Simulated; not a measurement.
Results of a calculation; reference values are marked as such.
Task: Species: U+. Configuration: [Rn] 5f3 7s2. Level of theory: non-relativistic Kohn-Sham, TPSS, spin-unpolarised, spherical densities, point nucleus; meta-GGA in the generalised Kohn-Sham scheme; relativity is left out, which matters for an element this heavy (a radial shooting solver on a logarithmic mesh with Libxc functionals). Some entries of the table are withheld. Estimate them.

| orbital | occ. | eigenvalue (eV) | <r^2> (bohr^2) | <1/r> (bohr^-1) |
|---|---|---|---|---|
| 1s | 2 | -100513.3 | 0.0003607 | 91.46 |
| 2s | 2 | -17432.22 | 0.005541 | 21.68 |
| 2p | 6 | -16860.57 | 0.004070 | 21.73 |
| 3s | 2 | -4397.051 | 0.03339 | 8.539 |
| 3p | 6 | -4118.371 | 0.03047 | 8.500 |
| 3d | 10 | -3599.676 | 0.02307 | 8.449 |
| 4s | 2 | -1115.002 | 0.1501 | 3.865 |
| 4p | 6 | (1) | 0.1508 | 3.787 |
| 4d | 10 | -747.1715 | 0.1500 | 3.634 |
| 4f | 14 | (2) | 0.1419 | 3.396 |
| 5s | 2 | (3) | 0.6389 | 1.785 |
| 5p | 6 | -199.9981 | 0.6983 | (4) |
| 5d | 10 | -113.6272 | 0.8767 | 1.497 |
| 6s | 2 | -44.0533 | 3.154 | 0.7642 |
| 6p | 6 | -30.1458 | 3.954 | 0.6803 |
| 5f | 3 | (5) | 2.015 | 1.019 |
| 7s | 2 | -8.7461 | 19.39 | 0.2955 |

Result: 
(1) 4p eigenvalue (eV): -986.3194
(2) 4f eigenvalue (eV): -416.7551
(3) 5s eigenvalue (eV): -249.5721
(4) 5p <1/r> (bohr^-1): 1.696
(5) 5f eigenvalue (eV): -17.6178

Time and hardware: the run behind this took 0.13 s of wall time on one thread (processor not recorded).
